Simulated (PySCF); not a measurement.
An unknown gives this computed stick spectrum. Level of theory: TDDFT CAM-B3LYP/def2-SVPD, vertical, gas phase, core orbitals frozen in the response (PySCF). Geometries: GFN2-xTB, one conformer each.

| state | E (eV) | f | main configurations (H = HOMO, L = LUMO) |
| --- | --- | --- | --- |
| S1 | 6.82 | 0.023 | H→L+2 (32%), H→L (32%), H→L+3 (18%) |
| S2 | 7.22 | 0.0007 | H-1→L (34%), H-2→L+2 (21%), H-2→L+3 (12%) |
| S3 | 7.27 | 0.033 | H-2→L (37%), H-1→L (34%) |
| S4 | 7.64 | 0.0054 | H→L+3 (39%), H→L (26%), H→L+1 (10%) |
| S5 | 7.85 | 0.0040 | H-1→L+1 (32%), H→L+1 (14%), H-2→L+1 (14%) |
| S6 | 7.93 | 0.0072 | H-3→L (32%), H-1→L+1 (12%), H→L+2 (8%) |
| S7 | 8.04 | 0.020 | H→L+4 (20%), H→L+1 (15%) |
| S8 | 8.14 | 0.0074 | H-2→L+3 (23%), H-2→L (11%), H-1→L+1 (9%) |

Orbital energies (eV): HOMO-3 -10.62, HOMO-2 -9.90, HOMO-1 -9.81, HOMO -9.38, LUMO 0.66, LUMO+1 1.15, LUMO+2 1.29.

**Question.** Which structure fits?
A. `FC(F)(F)[SiH2]S`
B. `[H]/N=C1\C[SiH2][C@@]1(F)C#N`
C. `C[C@@H]([SiH2]F)[SiH2]CCl`

**Answer.** C. Its S1, at 6.82 eV, is the highest among the candidates; the nearest of the others has S1 at 5.94 eV. S1 is HOMO→LUMO+2 (32%), HOMO→LUMO (32%), HOMO→LUMO+3 (18%). Löwdin shares by element: HOMO chlorine 55%, carbon 20% or more, silicon 12% or more; LUMO silicon 29%, carbon 10% or more, chlorine 8% (atoms not listed hold the other 54%). At the same level the other candidates give, for their lowest levels:
- `[H]/N=C1\C[SiH2][C@@]1(F)C#N`: 4.68 eV (f 0.002); 5.74 eV (f 0.012); 6.78 eV (f 0.049); 6.95 eV (f 0.007); 7.11 eV (f 0.109); T1 4.04 eV; HOMO -9.37, LUMO -0.60 eV
- `FC(F)(F)[SiH2]S`: 5.94 eV (f 0.005); 6.38 eV (f 0.023); 7.10 eV (f 0.012); 7.79 eV (f 0.022); 7.86 eV (f 0.004); T1 5.49 eV; HOMO -9.31, LUMO 0.24 eV

The values belong to the conformer `[CH3:1][C@@H:2]([SiH2:3][F:4])[SiH2:5][CH2:6][Cl:7]`: C1–C2–Si3–F4 178°, C1–C2–Si5–C6 167°, C2–Si5–C6–Cl7 -66°.
Triplets come from the Tamm–Dancoff approximation.

Run times: 3 timed runs behind this (TDDFT CAM-B3LYP/def2-SVPD; inputs of 9 to 17 atoms) needed 38 to 73 s of wall time each, on one thread of Arm Neoverse N1 or Arm Neoverse V1 (where recorded). Some hosts were shared with other jobs.
